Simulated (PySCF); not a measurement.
Members of one family of related compounds. Level of theory: TDDFT wB97X-D/def2-SVPD, vertical, gas phase, core orbitals frozen in the response (PySCF 2.14.0, density-fitted response routines). Geometries: PBE0-D3(BJ)/def2-SVP; one conformer of each isolated species. Triplets are in the Tamm–Dancoff approximation. 'Strongest' means the level of largest summed f among the lowest 10 singlets; it needn't be the same kind of state in each. Relativistic effects are left out although some hold elements past zinc.

**Question.** Rank by computed energy of the strongest computed level, highest first.
A. `CC(=S)C[AsH2]`
B. `O=CC[AsH2]`
C. `FB(F)C[AsH2]`
D. `COC(=O)C[AsH2]`
E. `FC(F)C[AsH2]`
F. `FCC[AsH2]`
G. `BC[AsH2]`

**Answer.** E (9.42 eV), F (9.27 eV), B (7.08 eV), C (6.75 eV), D (6.59 eV), G (6.07 eV), A (4.89 eV).

| SMILES | strongest (eV) | first f ≥ 0.01 (nm) | LUMO (eV) | α (au) | S1 (eV) | f (strongest) | S1 mainly |
| --- | --- | --- | --- | --- | --- | --- | --- |
| FC(F)C[AsH2] | 9.42 | 186 | 1.83 | 59.2 | 6.68 | 0.16 | H→L (83%) |
| FCC[AsH2] | 9.27 | 188 | 1.91 | 59.0 | 6.60 | 0.24 | H→L (90%) |
| O=CC[AsH2] | 7.08 | 187 | 0.98 | 59.5 | 4.41 | 0.16 | H-1→L (76%) |
| FB(F)C[AsH2] | 6.75 | 195 | 1.30 | 58.5 | 6.37 | 0.17 | H→L (91%) |
| COC(=O)C[AsH2] | 6.59 | 188 | 1.79 | 75.9 | 6.03 | 0.09 | H-1→L+1 (94%) |
| BC[AsH2] | 6.07 | 204 | 0.90 | 62.1 | 6.07 | 0.29 | H→L (88%) |
| CC(=S)C[AsH2] | 4.89 | 254 | -0.40 | 92.6 | 2.56 | 0.24 | H→L (97%) |

H and L stand for HOMO and LUMO.

- `FC(F)C[AsH2]`: Löwdin shares by element: HOMO arsenic 66%, hydrogen 16% or more, carbon 13% or more; LUMO arsenic 34%, hydrogen 19% or more, carbon 18% or more (atoms not listed hold the other 29%).
- `FCC[AsH2]`: Löwdin shares by element: HOMO arsenic 65%, hydrogen 15% or more, carbon 11% or more; LUMO arsenic 41%, carbon 23%, hydrogen 11% or more (atoms not listed hold the other 25%).
- `O=CC[AsH2]`: S1 has the pattern of n→π* at C=O.
- `FB(F)C[AsH2]`: Löwdin shares by element: HOMO arsenic 61%, carbon 15%, hydrogen 15% or more; LUMO arsenic 34%, boron 26%, carbon 14%, hydrogen 6% or more (atoms not listed hold the other 20%).
- `COC(=O)C[AsH2]`: Löwdin shares by element: HOMO arsenic 66%, hydrogen 17% or more, carbon 12% or more; LUMO arsenic 31%, carbon 26% or more, hydrogen 9% or more (atoms not listed hold the other 34%).
- `BC[AsH2]`: Löwdin shares by element: HOMO arsenic 55%, carbon 19%, boron 10%, hydrogen 7% or more; LUMO boron 43%, arsenic 26%, carbon 10%, hydrogen 8% or more.
- `CC(=S)C[AsH2]`: S1 has the pattern of n→π* at C=S.

Without π bonds the low states may be Rydberg-like; a valence basis with one diffuse set may place them up to an eV too high.

Timing: 7 timed runs behind this (TDDFT wB97X-D/def2-SVPD; inputs of 9 to 13 atoms) took 18 s to 2 min of wall time each (median 50 s), on one thread of Arm Neoverse V1 (where recorded). Some hosts were shared, so the times are rough.
